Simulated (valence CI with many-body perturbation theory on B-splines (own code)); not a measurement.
Energy levels of Mt¹⁰³⁺

Computed by configuration interaction combined with many-body perturbation theory (CI+MBPT): four valence electrons over a frozen Dirac-Fock core [He], a basis of 11 s, 11 p, 9 d, 7 f, 5 g, 2 h, 1 i functions for each j, with the one-electron correlation potential Σ1 (screened to all orders), the two-electron term Σ2, the three-electron term Σ3, Breit, model QED; selected single and double excitations, second order for the rest (own B-spline code, finite nucleus).

The last digits are not significant, and no measured levels were compared; by estimate large intervals hold to a few tenths of a per cent, small ones and those within an open d or f shell to about a per cent. Among the levels kept, up to 280 cm⁻¹ of a level comes from second order outside the variational space, and about a tenth of that is noise between levels of different J, which matters for small intervals.

Levels 1 to 39 of 39, with energies above the lowest level, (2s^2 2p1/2^2) J=0. "Leading %" is the weight of the configuration and term that name the level; weights of strongly mixed levels are sums over their largest components and can fall short. In the jj column 3d3/2^4 stands for four electrons in 3d with j = 3/2. Lifetimes count E1, E2, E3, M1 and M2 decay at the calculated energies, and are blank where another channel may lead or the interval is too uncertain; long ones can be off by a factor of two.

```
No.  Configuration  Term  J  E (eV)  Leading %    Second component      g  Lifetime                Leading jj
  1        2s2.2p2    3P  0       0         67     33 % 2s2.2p2 1S                       2s^2 2p1/2^2 (100 %)
  2        2s2.2p2    3P  1    9634        100                      1.431    216 fs  2s^2 2p1/2 2p3/2 (100 %)
  3        2s2.2p2    1D  2    9645         66     34 % 2s2.2p2 3P  1.074   6.80 ps  2s^2 2p1/2 2p3/2 (100 %)
  4         2s.2p3   3P°  2   10186         50     23 % 2s.2p3 5S°  1.415   9.63 ps  2s 2p1/2^2 2p3/2 (100 %)
  5         2s.2p3   1P°  1   10345         33     28 % 2s.2p3 3D°  1.091   1.12 fs  2s 2p1/2^2 2p3/2 (100 %)
  6        2s2.2p2    3P  2   19392         66     33 % 2s2.2p2 1D  1.250   65.2 fs       2s^2 2p3/2^2 (99 %)
  7        2s2.2p2    1S  0   19507         66     33 % 2s2.2p2 3P          63.2 fs       2s^2 2p3/2^2 (99 %)
  8         2s.2p3   5S°  2   19800         51     45 % 2s.2p3 3D°  1.505   4.44 fs  2s 2p1/2 2p3/2^2 (100 %)
  9         2s.2p3   3D°  3   19838        100                      1.236   4.71 fs  2s 2p1/2 2p3/2^2 (100 %)
 10         2s.2p3   3P°  0   19988        100                              1.46 fs  2s 2p1/2 2p3/2^2 (100 %)
 11         2s.2p3   1D°  2   20021         74     22 % 2s.2p3 3D°  0.990    749 as  2s 2p1/2 2p3/2^2 (100 %)
 12         2s.2p3   3S°  1   20023         53     43 % 2s.2p3 3D°  1.271    751 as  2s 2p1/2 2p3/2^2 (100 %)
 13         2s.2p3   3P°  1   20029         64     32 % 2s.2p3 1P°  1.209   1.37 fs  2s 2p1/2 2p3/2^2 (100 %)
 14            2p4    3P  2   20607         66         33 % 2p4 1D  1.254    764 as    2p1/2^2 2p3/2^2 (99 %)
 15            2p4    1S  0   20723         66         34 % 2p4 3P           738 as    2p1/2^2 2p3/2^2 (99 %)
 16      2s2.2p.3s   3P°  0   28129        100                               520 as     2s^2 2p1/2 3s (100 %)
 17      2s2.2p.3s   3P°  1   28131         67  33 % 2s2.2p.3s 1P°  1.242    455 as     2s^2 2p1/2 3s (100 %)
 18      2s2.2p.3p    3D  1   28275         74   22 % 2s2.2p.3p 1P  0.574   32.0 fs  2s^2 2p1/2 3p1/2 (100 %)
 19      2s2.2p.3p    3P  0   28389         66   33 % 2s2.2p.3p 1S          15.4 fs   2s^2 2p1/2 3p1/2 (98 %)
 20      2s.2p2.3s    5P  1   28653         38   33 % 2s.2p2.3s 3S  1.921    519 as     2s 2p1/2^2 3s (100 %)
 21      2s.2p2.3s    3P  0   28737         66   32 % 2s.2p2.3s 1S           546 as      2s 2p1/2^2 3s (98 %)
 22      2s.2p2.3p   3P°  1   28820         33  19 % 2s.2p2.3p 5D°  1.252    296 as  2s 2p1/2^2 3p1/2 (100 %)
 23      2s.2p2.3p   3P°  0   28828         55  38 % 2s.2p2.3p 5D°          26.4 fs  2s 2p1/2^2 3p1/2 (100 %)
 24         2s.2p3   3P°  2   29678         50     21 % 2s.2p3 5S°  1.401   1.49 fs        2s 2p3/2^3 (100 %)
 25         2s.2p3   1P°  1   29836         34     27 % 2s.2p3 3D°  1.100    625 as        2s 2p3/2^3 (100 %)
 26            2p4    3P  1   30319        100                      1.431    497 as     2p1/2 2p3/2^3 (100 %)
 27            2p4    1D  2   30329         67         33 % 2p4 3P  1.071    503 as     2p1/2 2p3/2^3 (100 %)
 28      2s2.2p.3p    3D  2   31169         50   33 % 2s2.2p.3p 1D  1.107   7.10 fs  2s^2 2p1/2 3p3/2 (100 %)
 29      2s2.2p.3p    3P  1   31173         50   30 % 2s2.2p.3p 3S  1.488   7.73 fs  2s^2 2p1/2 3p3/2 (100 %)
 30      2s2.2p.3d   3F°  2   31274         75  20 % 2s2.2p.3d 1D°  0.706    732 as  2s^2 2p1/2 3d3/2 (100 %)
 31      2s2.2p.3d   3D°  1   31302         50  33 % 2s2.2p.3d 1P°  0.820   79.6 as  2s^2 2p1/2 3d3/2 (100 %)
 32      2s.2p2.3p   3P°  2   31694         38  17 % 2s.2p2.3p 5P°  1.445   5.70 fs   2s 2p1/2^2 3p3/2 (99 %)
 33      2s.2p2.3p   3D°  1   31710         28  22 % 2s.2p2.3p 1P°  1.148    656 as  2s 2p1/2^2 3p3/2 (100 %)
 34      2s.2p2.3d    3D  1   31803         49   32 % 2s.2p2.3d 5F  0.480    763 as  2s 2p1/2^2 3d3/2 (100 %)
 35      2s.2p2.3d    3D  2   31805         30   16 % 2s.2p2.3d 3F  1.049    666 as  2s 2p1/2^2 3d3/2 (100 %)
 36      2s2.2p.3d   3F°  3   31887         45  33 % 2s2.2p.3d 1F°  1.062    132 as  2s^2 2p1/2 3d5/2 (100 %)
 37      2s2.2p.3d   3P°  2   31887         48  35 % 2s2.2p.3d 3D°  1.274    131 as   2s^2 2p1/2 3d5/2 (99 %)
 38      2s.2p2.3d    3D  3   32399         40   15 % 2s.2p2.3d 5D  1.288    132 as  2s 2p1/2^2 3d5/2 (100 %)
 39      2s.2p2.3d    3D  2   32423         27   23 % 2s.2p2.3d 3F  1.043    130 as  2s 2p1/2^2 3d5/2 (100 %)
```

The ionisation energy to 2s2.2p 2P°_1/2 of the next ion comes out as 48549 eV (NIST: 48500 ± 500 eV (theoretical)). All 39 levels together are meant to be complete up to 37146 eV.

The run behind this took 2.5 min of wall time on one thread of Arm Neoverse V2. The host was shared, so the time is rough.
